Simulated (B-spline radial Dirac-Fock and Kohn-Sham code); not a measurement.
# Core and valence levels of Fr⁸¹⁺

System: francium as Fr⁸¹⁺, [He] 2s2 2p2; nuclear rms radius 5.6951 fm (A = 223).

Input file task.json (cfg lists n, l and occupation; rrms is the nuclear radius in fm):

```json
{"items": [{
  "Z": 87,
  "q": 81,
  "cfg": [[1, 0, 2], [2, 0, 2], [2, 1, 2]],
  "A": 223,
  "rrms": 5.6951,
  "do": ["binding"]
}]}
```

Command: `python xray_run.py task.json out`

These are calculated numbers from a radial atomic solver; the model is ΔSCF Dirac-Fock with Breit, self-energy and vacuum polarisation, finite nucleus, configuration average. Correlation and solid-state effects are left out. Energies are counted from the vacuum level.

All terms are in eV, carry their sign (relaxation lowers the binding energy) and add up to the binding energy; ⟨r⟩ is the mean radius of the orbital in the initial state.

| subshell | −ε (Koopmans) | relaxation | Breit | QED | binding energy | ⟨r⟩ (bohr) |
| --- | --- | --- | --- | --- | --- | --- |
| K (1s) | 111944.1 | -13.39 | -326.77 | -212.59 | 111391.3 | 0.015 |
| L1 (2s) | 27547.2 | -1.27 | -38.17 | -36.56 | 27471.2 | 0.060 |
| L2,3 (2p) | 25107.4 | -1.43 | -37.81 | -4.67 | 25063.5 | 0.057 |

For the deepest level, K (1s), the Breit terms make up -0.293 % of the binding energy, QED -0.191 % and orbital relaxation -0.012 %.

Going to the tabulated ground configuration of the next ion removes an electron from L2,3 (2p), computed at 25063.5 eV. NIST lists 27060 ± 160 eV as the ionisation energy of this species (theoretical), +1996.50 eV from the computed value. Where a p, d or f shell is open in either ion the computed value averages over both j values and all terms, while the table refers to the lowest levels; that difference holds spin-orbit splitting (largest in heavy or highly charged ions), term energies where several electrons share open shells, and correlation, and it can reach 10 % or more.
